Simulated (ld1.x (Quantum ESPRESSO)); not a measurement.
**PBE ultrasoft dataset for Ra (Z = 88), scalar-relativistic all-electron reference.**

The input file (ld1.x (Quantum ESPRESSO) 7.5):

```
&input
   title='Ra', zed=88., rel=1, dft='PBE', iswitch=3,
   config='[Rn] 6d0 7s1 7p0',
   nld=3, rlderiv=4.95, eminld=-3.0, emaxld=5.0, deld=0.02
 /
 &inputp
   pseudotype=3, tm=.true., lloc=-1, rcloc=2.05,
   nlcc=.false.,
   which_augfun='PSQ', rmatch_augfun=1.50,
   file_pseudopw='Ra.UPF', file_wfcaegen='ae.wfc', file_wfcncgen='nc.wfc', file_beta='beta', file_chi='chi', file_wfcusgen='us.wfc'
 /
6
7S  1  0   1.00   0.00  3.25  3.45  0.0
7S  1  0   0.00   0.70  3.25  3.45  0.0
7P  2  1   0.00   0.00  1.90  2.40  0.0
7P  2  1   0.00   0.10  1.90  2.40  0.0
6D  3  2   0.00   0.00  3.40  4.55  0.0
6D  3  2   0.00   3.10  3.40  4.55  0.0
 &test
   configts(1)='6d0 7s1 7p0'
 /
```

Command:

```bash
ld1.x < Ra.in > Ra.out
```

The program printed (shortened: banner, matrices, multipoles, cross overlaps and the repeated all-electron block are left out):

```
[... start of the log left out ...]

     --------------------- Generating US pseudopotential ---------------------

      Generating local potential from pseudized AE potential:
      Matching radius rcloc =   2.0500

      Local pseudo, rcloc= 2.060 Estimated cut-off energy=     5.74 Ry
      Wfc-us  7S rcutus= 3.482  Estimated cut-off energy=     9.99 Ry
      Wfc-us  7S rcutus= 3.482  Estimated cut-off energy=     5.34 Ry
      Wfc-us  7P rcutus= 2.393  Estimated cut-off energy=    19.05 Ry
      Wfc-us  7P rcutus= 2.393  Estimated cut-off energy=    21.25 Ry
      Wfc-us  6D rcutus= 4.584  Estimated cut-off energy=     5.57 Ry
      Wfc-us  6D rcutus= 4.584  Estimated cut-off energy=     9.99 Ry

     Q pseudized with Bessel functions
     Expected ecutrho=     229.8114 due to l1=  2   l2=  2

       Warning: n=1, l=0 expected 0 nodes, found 1
       Setting wfc to zero for this iteration
       (This warning will only be printed once per wavefunction)

       Zero norm: self consistency problem; state:  2 (l=  0, j=0.0)

     ------------------- End of pseudopotential generation -------------------

     Computing logarithmic derivative in   4.97255
       Zero norm: self consistency problem; state:  2 (l=  0, j=0.0)
       Zero norm: self consistency problem; state:  2 (l=  0, j=0.0)
       Zero norm: self consistency problem; state:  2 (l=  0, j=0.0)

 %%%%%%%%%%%%%%%%%%%%%%%%%%%%%%%%%%%%%%%%%%%%%%%%%%%%%%%%%%%%%%%%%%%%%%%%%%%%%%
     Error in routine run_pseudo (1):
     Errors in PS-KS equation
 %%%%%%%%%%%%%%%%%%%%%%%%%%%%%%%%%%%%%%%%%%%%%%%%%%%%%%%%%%%%%%%%%%%%%%%%%%%%%%

     stopping ...
```

The run stopped because the pseudo-atom solver did not find the valence states with the expected number of nodes, which is the usual sign of a ghost state.

The run took about 0.47 s on one core of a shared server CPU.
